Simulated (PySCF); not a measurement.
CH5GaO. Atoms are numbered in the order given.

```xyz
8

Ga     0.0502    -0.7785     0.0000
H     -1.0835    -1.8482     0.0000
H      1.6111    -0.9408     0.0000
O     -0.5682     0.9022     0.0000
C      0.2035     2.0743     0.0000
H      1.2958     1.8836     0.0000
H     -0.0276     2.6877     0.8908
H     -0.0276     2.6877    -0.8908
```

The structure is a stationary point at B3LYP-D3(BJ)/def2-SVP.

Level of theory: HF/def2-TZVPD (PySCF).

ESP charges are fitted to the potential on shells at 1.4 to 2.0 van der Waals radii. Atomic charges (e):

```tsv
atom	ESP fit	meta-Löwdin	IAO
Ga1	0.92	…	0.89
H2	-0.26	-0.12	-0.19
H3	-0.26	-0.13	-0.20
O4	-0.56	…	-0.72
C5	0.08	-0.02	-0.09
H6	0.02	…	0.09
H7	0.03	…	0.11
H8	0.03	…	0.11
```

Q: Some entries are withheld; supply them. (An estimate is asked for; the answer gives what the named calculation found.)

A: 
- Ga1, meta-Löwdin: 0.72
- O4, meta-Löwdin: -0.68
- H6, meta-Löwdin: 0.06
- H7, meta-Löwdin: 0.08
- H8, meta-Löwdin: 0.08
